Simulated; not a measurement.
A set of 12 reactions (ligand exchange), with CCSD(T)/CBS values in kJ/mol:

```tsv
reaction	ΔE
`C#[C][Ti]([F])([Cl])[Cl]` + H₂Se → `[F][Ti]([Cl])([Cl])[SeH]` + `C#C`	-80.7
`C[CH](F)[GeH3]` + `CNBF` → `C[N]([GeH3])BF` + `CCF`	-33.2
`CS[Si](O)(O)F` + H–F → `O[Si](O)(F)F` + CH₃SH	-92.3
`O[SiH2][SiH2][SiH3]` + `[CH3][SnH]([OH])[Cl]` → `[CH3][SnH]([Cl])[O][SiH3]` + `O[SiH2][SiH3]`	-96.1
`FC(F)(F)OB(Cl)Cl` + H₂S → `SB(Cl)Cl` + `OC(F)(F)F`	27.6
`[OH][GaH][BH][SiH3]` + `N[SiH2]S` → `[SiH3]N[SiH2]S` + `[BH2][GaH][OH]`	-62.1
`FC(F)(F)OB(Cl)Cl` + `OCC(F)(F)F` → `FC(F)(F)COB(Cl)Cl` + `OC(F)(F)F`	-25.9
`CC(C)(C)C[Si](Cl)(Cl)Cl` + `C=CS` → `C=CS[Si](Cl)(Cl)Cl` + `CC(C)(C)C`	-51.6
`F[SiH2][NH][GeH3]` + `[GeH3][TeH]` → `[GeH3][Te][GeH3]` + `N[SiH2]F`	-62.7
`O=C=[N][Ti]([F])([F])[F]` + `OCC(F)(F)F` → `FC(F)(F)C[O][Ti]([F])([F])[F]` + `N=C=O`	-12.2
`[OH][GaH][BH][SiH3]` + `CCN` → `CCN[SiH3]` + `[BH2][GaH][OH]`	-48.8
`CCSP` + `[PH2][GaH2]` → `P[PH][GaH2]` + `CCS`	3.1
```

Program: an electronic-structure code. Geometries: PBE0-D4/def2-TZVP. ΔE: electronic, gas phase. CBS: MP2 limit from def2 TZ/QZ plus the TZ coupled-cluster correction, frozen cores. This one scheme is used for every species. Functionals use def2-TZVPP. B3LYP here is the variant with VWN-RPA as its local correlation; programs differ in this. def2 core potentials past Kr. For Ga, Ge, Se, Sn, Te, Ti outer-core shells are correlated without core-valence functions, which leaves a few kJ/mol of doubt a bond. Scalar relativity is left out up to krypton. One conformer a species, not always the lowest.

Task: Give the mean, mean absolute and largest difference (level minus CCSD(T)/CBS, kJ/mol) for: PBE-D4, PBE0-D4, B3LYP-D4, ωB97X-V, ωB97M-V, PBE, r2SCAN, B3LYP, SCS-MP2/def2-TZVPP, CCSD(T)/def2-TZVPP, HF/def2-QZVPP, SCS-MP2/def2-QZVPP, HF/CBS(def2), CCSD/CBS(def2). (An estimate is asked.)

Result: the program gave:
```
             level  mean  mean absolute  largest
            PBE-D4   5.4            9.5     29.2
           PBE0-D4   3.7            6.4     20.0
          B3LYP-D4   1.3            2.3      8.8
           ωB97X-V   2.3            3.2      8.3
           ωB97M-V   1.3            3.0      7.0
               PBE   5.6            9.2     29.9
            r2SCAN   1.4            4.0     10.0
             B3LYP   1.7            4.6    -14.4
SCS-MP2/def2-TZVPP  -2.8            5.3    -11.9
CCSD(T)/def2-TZVPP   1.1            2.7      7.8
     HF/def2-QZVPP  -1.9           15.7    -36.3
SCS-MP2/def2-QZVPP  -3.4            4.8    -12.4
      HF/CBS(def2)  -2.0           15.8    -36.7
    CCSD/CBS(def2)   0.3            2.3      6.0
```

The largest T1 diagnostic in the set is 0.024, for `[F][Ti]([Cl])([Cl])[SeH]` (customary mark 0.02).

CCSD(T)/CBS is a level of theory with its own doubt, and the functionals carry their triple-zeta basis error, so these figures describe this set and don't rank the functionals.

Wall times of runs on species here (2 to 20 atoms): PBE-D4/def2-TZVPP single point (43 runs), 0.2 to 16 s each on 2 to 4 threads, plus one NVIDIA H100 GPU for 6 of the runs; wB97X-V/def2-TZVPP single point (43 runs), 0.4 to 18 s each on 2 to 4 threads, plus one NVIDIA H100 GPU for 6 of the runs; MP2/def2-QZVPP single point (35 runs), 5.5 to 50 s each on 2 to 4 threads, plus one NVIDIA H100 GPU for 6 of the runs; PBE0-D4/def2-TZVP vibrational analysis (39 runs), 1.2 s to 5 min each on 2 to 4 threads, plus one NVIDIA H100 GPU for 3 of the runs. They ran on various AMD EPYC, Arm Neoverse and Intel Xeon processors (where recorded). Some hosts and some GPUs were shared, so the times are rough. The program was a development build.
